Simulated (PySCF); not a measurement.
## How methods differ on the excitation energy of Rn²⁺

Rn²⁺ [Xe] 4f14 5d10 6s2 6p4 (3P) → Rn²⁺ [Xe] 4f14 5d10 6s1 6p5 (3P), as a difference of total energies. Computed with PySCF 2.14 in aug-cc-pwCVTZ-DK3 with one added diffuse shell each of s, d, f type (12s10p9d6f1g, 138 functions), with the spin-free X2C one-electron Hamiltonian (Gaussian nucleus). Correlated levels: valence: [Xe] 4f14 5d10 frozen; valence and next inner shell: [Kr] 4d10 4f14 frozen. The calculations carry no spin-orbit coupling.

```csv
method,excitation energy (cm⁻¹)
UHF,133650
LDA,125150
PBE,124490
MP2 (valence),125920
SCS-MP2 (valence),124770
MP2 (valence and next inner shell),124300
SCS-MP2 (valence and next inner shell),123180
```

Spin-orbit coupling is strong in these open shells (close to jj coupling). The scalar numbers leave it out and a first-order estimate fails, so it can dominate the gap to the real levels.
